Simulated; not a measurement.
Dibenziodolium mesylate, `CS(=O)(=O)[O-].c1ccc2c(c1)[I+]c1ccccc1-2`. Charge 0, multiplicity 1. Geometry PBE-D4/def2-SVP.

```tsv
atom	x (Å)	y (Å)	z (Å)
C1	-1.3382	3.6872	-3.6947
S2	-1.1223	2.0513	-2.9606
O3	-0.5308	1.1797	-4.0100
O4	-0.0569	2.3507	-1.8343
O5	-2.4189	1.6479	-2.3575
H6	-2.0591	3.5753	-4.5254
H7	-1.7341	4.3693	-2.9208
H8	-0.3583	4.0327	-4.0707
C9	1.6680	-1.7090	-2.0308
C10	1.8893	-2.6859	-1.0449
C11	1.4423	-2.4887	0.2658
C12	0.7643	-1.3021	0.6255
C13	0.5819	-0.3516	-0.4022
C14	1.0038	-0.5106	-1.7173
I15	-0.4579	1.3913	0.2800
C16	-0.4296	0.2421	2.1053
C17	-0.9882	0.6549	3.3183
C18	-0.8850	-0.1955	4.4310
C19	-0.2284	-1.4341	4.3135
C20	0.3262	-1.8343	3.0926
C21	0.2335	-0.9961	1.9600
H22	2.0070	-1.8714	-3.0648
H23	2.4118	-3.6186	-1.3049
H24	1.6127	-3.2640	1.0273
H25	0.8044	0.2478	-2.4903
H26	-1.5024	1.6243	3.4097
H27	-1.3200	0.1105	5.3944
H28	-0.1504	-2.0964	5.1885
H29	0.8352	-2.8067	3.0173
```

In the def2 sets I takes a core potential, while STO-3G treats all electrons; there is no spin–orbit coupling. B3LYP takes the VWN-RPA correlation. Single mean-field runs in def2-TZVP are fitted with def2-universal-jkfit. The restricted singlet is unstable towards broken spin symmetry in Hartree–Fock (as tested in another run); at HF/STO-3G this wasn't settled.

Question: Estimate the orbital energies around the gap (eV) with HF/STO-3G, PBE-D4/def2-TZVP, B3LYP-D4/def2-TZVP, PBE0-D4/def2-SVP, BHLYP-D4/def2-TZVP.

Answer: 
```csv
orbital,HF/STO-3G,PBE-D4/def2-TZVP,B3LYP-D4/def2-TZVP,PBE0-D4/def2-SVP,BHLYP-D4/def2-TZVP
HOMO−9,-9.57,-7.72,-8.84,-8.94,-10.50
HOMO−8,-8.63,-7.52,-8.55,-8.79,-10.19
HOMO−7,-8.04,-7.28,-8.49,-8.54,-9.72
HOMO−6,-7.54,-7.02,-8.03,-8.09,-9.70
HOMO−5,-7.13,-6.85,-7.85,-8.08,-9.60
HOMO−4,-6.20,-6.60,-7.84,-7.82,-9.26
HOMO−3,-6.07,-6.56,-7.70,-7.71,-8.91
HOMO−2,-5.76,-6.43,-7.30,-7.49,-8.75
HOMO−1,-5.59,-6.22,-6.99,-7.12,-8.31
HOMO,-5.23,-5.75,-6.90,-6.99,-7.80
LUMO,4.69,-2.76,-2.16,-1.85,-1.00
LUMO+1,5.26,-2.63,-2.03,-1.83,-0.96
LUMO+2,6.30,-2.07,-1.41,-1.10,-0.28
LUMO+3,6.47,-1.69,-0.97,-0.72,0.25
LUMO+4,7.83,-1.10,-0.42,-0.05,0.85
LUMO+5,7.87,-0.90,-0.13,0.22,1.17
```

Timing: 5 timed runs behind this (inputs of 29 atoms) needed 2.4 to 7 s of wall time each (median 4.5 s), on one NVIDIA H100 GPU, with 2 threads of AMD EPYC 7R13. For example: BHLYP-D4/def2-TZVP single point, 4 s; B3LYP-D4/def2-TZVP single point, 4.5 s; PBE-D4/def2-TZVP single point, 7 s; PBE0-D4/def2-SVP single point, 7 s. Launch command: `dft run in.yaml --threads 2 --pin off --events-out ev --progress --plain --max-ram 20480MiB --backend cuda --devices 0, --max-vram 18GiB`. Each time covers all that its run computed. The hosts and some GPUs were shared, so the times are rough. The program was a development build.
